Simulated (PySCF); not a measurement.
C3H12AsGa, singlet, geometry from GFN2-xTB (such geometries of metal compounds can be far from the true shape), atoms displaced at random by about 0.08 Å a coordinate; PySCF with TPSS/STO-3G, gradient.

Here is a job for PySCF.
```python
from pyscf import gto, scf, dft

mol = gto.M(
    atom='''
Ga   -0.86576794    0.51998965    0.76862228
C    -0.03269250    2.19879228    0.10101468
H     1.02187500    2.51292362    0.06991619
H    -0.16903501    3.19205573    0.64622840
H    -0.58609551    2.73234570   -0.90569012
C    -0.08899776   -0.31653156    2.48738362
H     0.88719885    0.07743758    2.72470681
H     0.11397515   -1.32087587    2.41191482
H    -0.71791467   -0.16345365    3.15107077
C    -2.23557403   -0.43431862   -0.34875714
H    -3.22618044    0.02357084   -0.12438047
H    -2.30991927   -1.43553357   -0.12433622
H    -1.95461494   -0.30487231   -1.27474899
As    1.22313376   -0.77520895   -1.11583771
H     0.77257087   -0.19177796   -2.44684404
H     0.67951019   -2.13916285   -1.69341364
H     2.49485128   -1.33684400   -1.68391146
''',
    basis='sto-3g',
    verbose=3,
)

mf = dft.RKS(mol)
mf.xc = 'tpss'
mf.kernel()
g = mf.nuc_grad_method()
grad = g.kernel()
```

Q: Predict the main parts of the log of this PySCF run.

A: 
```
SCF not converged.
SCF energy = -4232.38140089044
--------------- RKS gradients ---------------
         x                y                z
0 Ga    -0.0262553989    -0.0076440655     0.0046814699
1 C     0.0251146684    -0.1702567693     0.0700321675
2 H    -0.0166121911     0.0521455200     0.0136010795
3 H     0.0345957129     0.0429353249    -0.0265078106
4 H    -0.0373910637     0.0617982882    -0.0527087113
5 C    -0.1320870152    -0.0050716934     0.1124436361
6 H    -0.0198017794    -0.0273038458    -0.0017591753
7 H    -0.0020228750     0.0825662297     0.0195990382
8 H     0.1484251196    -0.0422347915    -0.1516130882
9 C     0.0861137266    -0.0364775174    -0.0995574029
10 H    -0.0177670772    -0.0008205763     0.0044561055
11 H    -0.0047260709     0.0725514015    -0.0236288692
12 H    -0.0399818125    -0.0247560265     0.1336382571
13 As     0.0140188868     0.0565686940     0.0639153344
14 H    -0.0110136853    -0.0011317035    -0.0227999157
15 H    -0.0014244934    -0.0326539313    -0.0283257639
16 H     0.0009196526    -0.0202395051    -0.0153998981
----------------------------------------------
```

Convergence was not reached.
